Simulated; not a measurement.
Values are calculated unless marked as measured or tabulated.
Pr V, 55 electrons, occupied as [Xe] 4f1. Code: a radial shooting solver on a logarithmic mesh with Libxc functionals. Model: Dirac Kohn-Sham, exchange-only LDA, spin-unpolarised, spherical densities, finite nucleus; open shells fill j = l - 1/2 first; Fermi nuclear charge, rms radius 4.8919 fm.

Radial electron density D(r) = 4 pi r^2 rho(r):

r (bohr)   D(r) (e/bohr)
0.0008493          2.265
0.001124           3.637
0.001475           5.704
0.001952           8.940
0.002562           13.59
0.003389           20.44
0.004485           29.78
0.005886           41.27
0.007788           54.75
0.01022            67.45
0.01353            76.79
0.0179             79.15
0.02349            74.83
0.03108            69.78
0.0408             73.78
0.05398            89.39
0.07142            101.8
0.09375            94.18
0.124              77.33
0.1628             79.77
0.2154             88.35
0.285              65.09
0.3741             35.72
0.495              35.54
0.6498             35.85
0.8597             20.44
1.138              10.90
1.493              7.970
1.976              3.895
2.593             0.9343
3.431            0.08475
4.54            0.002384

D(r) has 4 maxima, at r = 0.0169, 0.0743, 0.209, 0.576 bohr, and minima at 0.0326, 0.138, 0.422 bohr, inside which lie 2.01, 11.19, 29.00 electrons.

Run time: the run behind this took 0.14 s on one thread (processor not recorded).
